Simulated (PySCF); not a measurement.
**Electron correlation in Ac(71+) (actinium, charge +71)**

Starting occupation: [Ar]. All numbers are calculated (PySCF 2.14, X2C-1e with screened-nucleus spin-orbit coupling, Gaussian nucleus, in an even-tempered Gaussian basis (17 s from 9.2 bohr⁻², ratio 2.6; 15 p from 12 bohr⁻², ratio 2.6; 5 d from 12 bohr⁻², ratio 2.8; 3 f from 180 bohr⁻², ratio 2.8)). Frozen: [Ne]; 8 electrons correlated; the 64 highest virtual spinors left out.

MP2 pair energies summed by pair of shells (mhartree):

| pair | energy | share (%) |
| --- | --- | --- |
| 3p3/2-3p3/2 | -209.95 | 45.0 |
| 3p1/2-3p3/2 | -159.15 | 34.1 |
| 3p1/2-3p1/2 | -39.25 | 8.4 |
| 3p3/2-3s1/2 | -26.98 | 5.8 |
| 3p1/2-3s1/2 | -15.84 | 3.4 |
| 3s1/2-3s1/2 | -15.16 | 3.3 |

Total MP2 correlation energy: -466.33 mhartree.

The virtual space was cut to 54 spinors, which keep -450.42 of the -466.33 mhartree of MP2 correlation.

| level | correlation energy (mhartree) |
| --- | --- |
| CCSD | -485.17 |
| (T) | -1.00 |
| CCSD(T) | -486.17 |

Diagnostics: T1 = 0.00010, largest double amplitude 0.028.

Question: Is a single reference adequate?

Answer: Yes: T1 lies below 0.03 and no double amplitude reaches 0.07.

The coupled-cluster values are those of the cut space; adding the MP2 remainder, -15.91 mhartree, estimates the full space.

At this charge the one-electron X2C treatment keeps the bare 1/r₁₂, with no two-electron picture change or Breit term. The effect here is smaller than on the frozen 1s shell.
